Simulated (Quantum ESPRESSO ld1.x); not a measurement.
The numbers below are computed, except where a source is named.
Cf82+, 16 electrons, occupied as [Ne] 3s2 3p4.

Level of theory: Dirac Kohn-Sham, LDA (Slater exchange, VWN5 correlation), spin-unpolarised, spherical densities, point nucleus; open shells fill j = l - 1/2 first (ld1.x of Quantum ESPRESSO 7.5).

Energy parts (hartree):
part                     energy
total                 -24040.22
kinetic                32771.69
electron-nucleus      -58488.53
Hartree                 1912.53
exchange-correlation    -235.90

Orbitals (lengths in bohr, moments of r in powers of bohr; <r^-3> diverges for s and p1/2):
orbital  occ.  eigenvalue (hartree)  <1/r>      <r^2>      <r>  <r^-3>
1s1/2       2              -5264.11  138.9  0.0002171  0.01237       -
2s1/2       2              -1231.67  35.93   0.003111  0.05066       -
2p1/2       2              -1202.52  35.69   0.002109  0.04063       -
2p3/2       4              -1005.34  24.77   0.003217  0.05143   45580
3s1/2       2              -489.583  13.87    0.01822   0.1257       -
3p1/2       2              -478.905  13.73    0.01601   0.1168       -
3p3/2       2              -425.394  10.72    0.02061   0.1332   13710

The highest occupied level is 3p3/2 at -11575.6 eV. The density falls to 0.001 e/bohr^3 at r = 0.42 bohr. For comparison, the ionisation energy in NIST's Atomic Spectra Database is 11650 eV (theoretical). In exact Kohn-Sham theory the highest level is minus the ionisation energy, but local and semilocal functionals leave it too shallow, through self-interaction and a potential that decays too fast; potentials with the right tail come closer. Summed over all electrons, <r^2> = 0.1334 bohr^2, which gives a Langevin (diamagnetic) susceptibility term of -0.106 x 10^-6 cm^3/mol.

Beside tabulated values, note that spin-unpolarised runs miss the spin-polarisation part of the exchange energy of open shells.

Cost: the run behind this took 0.57 s on one thread (processor not recorded).
